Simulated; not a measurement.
Correlation energies from several functionals, in hartree. Species: Se+ [Ar] 3d10 4s2 4p3; Bh [Rn] 5f14 6d5 7s2; Ga2+ [Ar] 3d10 4s1; Te4+ [Kr] 4d10 5s2. Calculated with a radial shooting solver on a logarithmic mesh with Libxc functionals: non-relativistic Kohn-Sham, PBE, spin-polarised, spherical densities, point nucleus. Every spin shell is full or empty, so the densities are truly spherical. Functionals are evaluated on that one density, not self-consistently.

functional,Se+,Bh,Ga2+,Te4+
PW92,-2.9851,-11.543,-2.6621,-4.7786
VWN5,-2.9995,-11.588,-2.6750,-4.7995
PZ,-2.9793,-11.554,-2.6573,-4.7778
Wigner,-1.6819,-5.7123,-1.5311,-2.5933
Chachiyo,-2.9397,-11.424,-2.6224,-4.7189
PBE,-1.5860,-6.9788,-1.4031,-2.6454
PBEsol,-1.8161,-7.7625,-1.6061,-2.9927
PW91,-1.7237,-7.4601,-1.5256,-2.8647
AM05,-2.7579,-10.947,-2.4555,-4.4560
OP (B88),-1.5218,-5.8187,-1.3727,-2.4460
TPSS,-1.5890,-6.9725,-1.4050,-2.6481
SCAN,-1.5934,-7.0509,-1.4127,-2.6398
r2SCAN,-1.6055,-7.0528,-1.4211,-2.6552
B95,-1.9034,-8.7275,-1.6882,-3.2656
Tao-Mo,-1.5143,-6.8544,-1.3394,-2.5598

Time and hardware: 4 timed runs behind this took 0.2 to 0.42 s of wall time each, on one thread (processor not recorded).
